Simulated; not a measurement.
All-electron atom: the lawrencium ion Lr91+ in [Ne] 3s2. Method: scalar-relativistic Kohn-Sham, PBE, spin-polarised, spherical densities, finite nucleus; Fermi nuclear charge, rms radius 5.95 fm (estimated from 0.836 A^(1/3) + 0.57 fm); computed with a radial shooting solver on a logarithmic mesh with Libxc functionals.

Unscreened Slater integrals over Kohn-Sham orbitals (eV). They are taken over the spin-up orbitals.

\begin{tabular}{lr}
integral & value \\ \hline
F0(3s,3s) & 210.30 \\
F0(3s,2p) & 273.22 \\
G1(3s,2p) & 30.177 \\
F0(3s,2s) & 271.93 \\
G0(3s,2s) & 24.682 \\
F0(3s,1s) & 325.85 \\
G0(3s,1s) & 19.715 \\
F0(2p,2p) & 543.93 \\
F2(2p,2p) & 254.36 \\
F0(2p,2s) & 528.15 \\
G1(2p,2s) & 311.15 \\
F0(2p,1s) & 749.40 \\
G1(2p,1s) & 137.10 \\
F0(2s,2s) & 521.49 \\
F0(2s,1s) & 753.96 \\
G0(2s,1s) & 85.677 \\
F0(1s,1s) & 2313.9 \\
\end{tabular}

The run behind this took 0.11 s of wall time on one thread (processor not recorded).
